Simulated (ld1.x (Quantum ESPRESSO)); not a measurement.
**Pseudopotential generation for Cl (Z = 17): RRKJ, PBEsol, scalar-relativistic.**

```json
{
  "Element": "Cl (Z = 17)",
  "Generator": "ld1.x (Quantum ESPRESSO) 7.5",
  "Type": "norm-conserving RRKJ (Kleinman–Bylander form)",
  "Functional": "PBEsol",
  "Relativity": "scalar-relativistic",
  "Frozen core": "[Ne]",
  "Valence charge": "7",
  "Reference configuration": "3s2 3p5",
  "Partial waves": "3s (bound): rc 1.30 bohr; 3d channel at -0.15 Ry: rc 1.40 bohr; 3p (bound): rc 1.35 bohr",
  "Local potential": "the p channel",
  "Core correction": "Bessel-smoothed model core, default radius (core density twice the valence density)"
}
```

All-electron outer shells of the reference configuration (PBEsol, scalar-relativistic, ld1.x):

| shell | level (eV) | outermost node (bohr) | outermost maximum (bohr) |
| --- | --- | --- | --- |
| 2s | -252.19 | 0.12 | 0.36 |
| 2p | -191.42 | – | 0.30 |
| 3s | -20.62 | 0.56 | 1.27 |
| 3p | -8.56 | 0.53 | 1.43 |

(1) Does the generator finish with these settings?

Answers

(1) No. ld1.x (Quantum ESPRESSO) 7.5 stopped with "compute_phi: phi has nodes before r_c": the RRKJ expansion in Bessel functions gave a pseudo-wave with a node inside its radius. Before that it printed "This function has    1 nodes for 0 < r <    1.306".

Run time: the calculation behind this lasted 0.05 s of wall time on one thread (processor not recorded).
